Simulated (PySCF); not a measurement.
Work out the structure from these simulated measurements.

Formula: C4H12O3Si2.

| Quantity | Value |
| --- | --- |
| 1H NMR | chemical shifts (computed TMS as zero) by class: 5.24 (1 H), 4.31 (1 H), 4.30 (1 H), 3.96 (3 H), 3.90 (3 H), 0.39 (3 H) ppm [GIAO PBE0/pcSseg-1] |
| Rotational structure | rotational constants A, B, C: 1.662, 0.652, 0.550 GHz [GFN2-xTB] |
| 13C NMR | chemical shifts (computed TMS as zero) by class: 163.7 (1 C), 58.1 (1 C), 56.4 (1 C), -8.8 (1 C) ppm [GIAO PBE0/pcSseg-1] |
| Dipole | 0.81 D [PBE0/pcSseg-1] |
| NMR, other nuclei | isotropic shieldings of nuclei other than C and H, by class: 32 (1 O), 189 (1 O), 192 (1 O), 390 (1 Si), 426 (1 Si) ppm [GIAO PBE0/pcSseg-1] |

Electronic properties: PySCF, gas phase, density fitting. Levels stand in brackets. The structure is a single GFN2-xTB conformer in the gas phase; no vibrational or solvent corrections. NMR classes are plain means over equivalent atoms (diastereotopic ones count apart unless rotation or inversion swaps them), as if these changed places fast.

Question: What is the compound? Reason from the data.

Answer: Numbering: `[CH3:1][O:2][C:3](=[O:4])[O:5][C@H:6]([SiH3:7])[SiH2:8][CH3:9]`. Its formula, C4H12O3Si2, gives 1 degree of unsaturation: 0 rings and 1 π bond in the structure found. 4 carbons fall into 4 classes; from least to most shielded: carbonate carbon [C3] (163.7 ppm), sp3 carbon bound to oxygen [C6] (58.1 ppm), methoxy carbon [C1] (56.4 ppm), Si-methyl carbon [C9] (-8.8 ppm). Hydrogen classes from least to most shielded: 1 H on an sp3 carbon bound to oxygen, C6 (5.24 ppm), 1 H on an SiH2 silicon, Si8 (4.31 ppm), 1 H on an SiH2 silicon, Si8 (4.30 ppm), 3 H on an SiH3 silicon, Si7 (3.96 ppm), 3 H on a methoxy carbon, C1 (3.90 ppm), 3 H on an Si-methyl carbon, C9 (0.39 ppm, a mean of values up to 0.6 ppm apart in this geometry). The other shieldings belong to: 32 ppm, carbonate carbonyl oxygen [O4]; 189 ppm, oxygen singly bound to a carbonyl carbon [O2]; 192 ppm, oxygen singly bound to a carbonyl carbon [O5]; 390 ppm, SiH2 silicon [Si8]; 426 ppm, SiH3 silicon [Si7]. The optimised geometry has point group C1 and is an asymmetric top. Structure: `O([C@H]([SiH3])[SiH2]C)C(=O)OC`. Computed isomers that give other values at the same levels: `CC(C)OC(=O)[SiH2]O[SiH3]` (13C chemical shifts (computed TMS as zero) by class: 189.4 (1 C), 67.8 (1 C), 23.9 (2 C) ppm); `COC[SiH2][SiH2]C(=O)OC` (13C chemical shifts (computed TMS as zero) by class: 190.8 (1 C), 63.9 (1 C), 60.8 (1 C), 52.2 (1 C) ppm); `C=CO[Si@@](O)([SiH3])COC` (13C chemical shifts (computed TMS as zero) by class: 155.0 (1 C), 97.7 (1 C), 70.5 (1 C), 65.6 (1 C) ppm). The assignments are read from this structure; whether some other isomer fits the data as well wasn't checked. The mirror image fits equally.

The values belong to the conformer `[CH3:1][O:2][C:3](=[O:4])[O:5][C@H:6]([SiH3:7])[SiH2:8][CH3:9]`: C1–O2–C3–O4 -1°, O2–C3–O5–C6 -178°, C3–O5–C6–Si7 -99°, O5–C6–Si8–C9 63°.

Cost: 4 timed runs behind this (PBE0/pcSseg-1 NMR shielding; inputs of 21 atoms) took 71 to 93 s of wall time each, on one thread of Arm Neoverse N1 or Intel Xeon Platinum 8488C. The hosts were shared with other jobs.
